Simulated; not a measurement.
Results of a calculation; reference values are marked as such.
Q: Excited configurations of neutral protactinium: one electron is placed in a higher orbital outside [Rn] 5f2 7s2. The ground configuration is [Rn] 5f2 6d1 7s2. Code: a radial shooting solver on a logarithmic mesh with Libxc functionals. Model: Dirac Kohn-Sham, PBE, spin-unpolarised, spherical densities, finite nucleus; open shells fill j = l - 1/2 first; Fermi nuclear charge, rms radius 5.6995 fm. Excitation = E - E(ground); binding = E(ion) - E, where the ion is the core of charge +1; n* = 1/sqrt(2 binding) in atomic units, and the quantum defect is n - n*.

| outer orbital | excitation (eV) | binding (eV) | n* | quantum defect | eigenvalue (eV) | <r> (bohr) |
|---|---|---|---|---|---|---|
| 7p1/2 | 1.327 | 4.308 | 1.777 | 5.223 | -2.284 | 5.103 |
| 7d3/2 | 4.109 | 1.526 | 2.986 | 4.014 | -0.723 | 11.22 |
| 7f5/2 | 4.967 | 0.668 | 4.512 | 2.488 | -0.366 | 27.55 |

Estimate the row for 6f5/2.

A: excitation (eV) 4.696; binding (eV) 0.940; n* 3.805; quantum defect 2.195; eigenvalue (eV) -0.422; <r> (bohr) 16.46. The Delta-SCF ionisation energy is 5.635 eV (NIST Atomic Spectra Database: 5.9 eV, semi-empirical). Self-interaction in the functional shifts the binding energies and quantum defects, so they are the method's values and not measured ones. Spin polarisation and multiplet splitting are left out, so open shells lie too high by an amount that depends on their filling.

Beside tabulated values, note that spin-unpolarised runs miss the spin-polarisation part of the exchange energy of open shells.

Cost: 6 timed runs behind this took 0.22 to 0.32 s of wall time each (median 0.23 s), on one thread (processor not recorded).
